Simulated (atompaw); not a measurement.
**tungsten (W): PAW (atompaw) pseudisation with PBE, scalar-relativistic reference atom.**

tungsten, PAW, made with atompaw 4.2.0.5 (PBE, scalar-relativistic). Core [Kr] 4d10 4f14, reference 5s2 5p6 5d4 6s2 6p0. Waves: 5s (bound): rc 2.00 bohr; 6s (bound): rc 2.35 bohr; 5p (bound): rc 1.55 bohr; 6p (bound, empty): rc 2.35 bohr; 5d (bound): rc 1.95 bohr; 5d channel at 2.45 Ry: rc 1.95 bohr. Local part: bessel scheme, radius 2.20 bohr. Core correction: smooth core density matched at 1.25 bohr. Augmentation charge: sinc compensation charge, radius 2.30 bohr; PAW radius 2.35 bohr; waves and projectors: custom polynom vanderbiltortho.

All-electron outer shells of the reference configuration (PBE, scalar-relativistic, ld1.x):

| shell | level (eV) | outermost node (bohr) | outermost maximum (bohr) |
| --- | --- | --- | --- |
| 4d | -238.43 | 0.22 | 0.45 |
| 5s | -79.07 | 0.53 | 0.96 |
| 5p | -43.20 | 0.57 | 1.09 |
| 4f | -33.21 | – | 0.43 |
| 6s | -5.71 | 1.28 | 2.67 |
| 5d | -4.48 | 0.63 | 1.49 |
| 6p | -1.36 | 1.54 | 3.75 |

(1) Estimate the cutoffs (Ry, on a coarse ladder) from which the occupation-weighted sum of valence levels, in a spherical-Bessel basis at the reference potential, stays within 10 and 1 mRy of its value at 400 Ry.

(2) What does a ghost test show?

(3) Is the overlap operator S = 1 + Σ q|β⟩⟨β| positive definite (Bessel basis up to 400 Ry)?

Results:

(1) 30 Ry and 50 Ry.

(2) No extra level below or beside the all-electron valence levels (s, p, d, f tested).

(3) Yes: its lowest eigenvalue is 0.54 (p channel).

Time and hardware: the atompaw run behind this took 19 s of wall time on one thread (processor not recorded).
